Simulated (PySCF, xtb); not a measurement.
CH9NOSi3, SMILES [SiH3][C@H]1N[SiH2]O[SiH2]1. The values are those of a single conformer.

Harmonic wavenumbers (cm⁻¹) from xtb with GFN2-xTB at its own minimum, in rising order: 50, 115, 127, 172, 250, 361, 374, 451, 482, 501, 507, 557, 568, 593, 636, 667, 674, 757, 771, 791, 797, 803, 819, 841, 867, 957, 1074, 1106, 1203, 1309, 2203, 2248, 2252, 2265, 2276, 2296, 2302, 2845, 3471.

Q: What does PBE-D3(BJ)/def2-SVP (PySCF 2.14.0) give at its own minimum? (An estimate is asked for; the answer gives what the named calculation found.)

A: 55, 115, 134, 178, 231, 301, 363, 430, 512, 552, 586, 612, 662, 674, 689, 737, 764, 778, 811, 878, 901, 916, 926, 938, 949, 983, 1028, 1065, 1208, 1285, 2135, 2144, 2154, 2162, 2170, 2177, 2179, 2878, 3510. Paired by order, the mean absolute difference is 59 cm⁻¹ and the zero-point energies are 59.1 and 59.7 kcal/mol.
